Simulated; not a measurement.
Species: Sr3+. Configuration: [Ar] 3d10 4s2 4p4 4d1 (not the ground configuration).

All-electron calculation, Dirac Kohn-Sham, PBE, spin-unpolarised, spherical densities, point nucleus; open shells fill j = l - 1/2 first. Program: a radial shooting solver on a logarithmic mesh with Libxc functionals.

Energy parts (eV):
total: -86441.592
kinetic: 89047.999
electron-nucleus: -207467.548
Hartree: 34810.062
exchange-correlation: -2832.106

Orbitals (lengths in bohr, moments of r in powers of bohr; <r^-3> diverges for s and p1/2):
1s1/2: occ. 2; eigenvalue (eV) -15965.95; <r> 0.03916; small-component weight 1.91e-02
2s1/2: occ. 2; eigenvalue (eV) -2190.873; <r> 0.1722; small-component weight 3.84e-03
2p1/2: occ. 2; eigenvalue (eV) -1996.942; <r> 0.1475; small-component weight 3.83e-03
2p3/2: occ. 4; eigenvalue (eV) -1928.514; <r> 0.1516; <r^-3> 1713; small-component weight 3.73e-03
3s1/2: occ. 2; eigenvalue (eV) -367.2538; <r> 0.4916; small-component weight 9.69e-04
3p1/2: occ. 2; eigenvalue (eV) -296.7909; <r> 0.4909; small-component weight 9.16e-04
3p3/2: occ. 4; eigenvalue (eV) -286.2876; <r> 0.5013; <r^-3> 265.8; small-component weight 8.88e-04
3d3/2: occ. 4; eigenvalue (eV) -162.6032; <r> 0.4949; <r^-3> 36.35; small-component weight 7.73e-04
3d5/2: occ. 6; eigenvalue (eV) -160.7667; <r> 0.4985; <r^-3> 34.96; small-component weight 7.65e-04
4s1/2: occ. 2; eigenvalue (eV) -71.1885; <r> 1.315; small-component weight 1.96e-04
4p1/2: occ. 2; eigenvalue (eV) -53.0076; <r> 1.458; small-component weight 1.61e-04
4p3/2: occ. 2; eigenvalue (eV) -51.6807; <r> 1.485; <r^-3> 33.76; small-component weight 1.56e-04
4d3/2: occ. 1; eigenvalue (eV) -26.0215; <r> 2.026; <r^-3> 2.675; small-component weight 8.77e-05
4d5/2: occ. 0; eigenvalue (eV) -25.8896; <r> 2.036; <r^-3> 2.579; small-component weight 8.70e-05

The highest occupied level is 4d3/2 at -26.022 eV. The density falls to 0.001 e/bohr^3 at r = 3.40 bohr.

The run behind this took 0.14 s of wall time on one thread (processor not recorded).
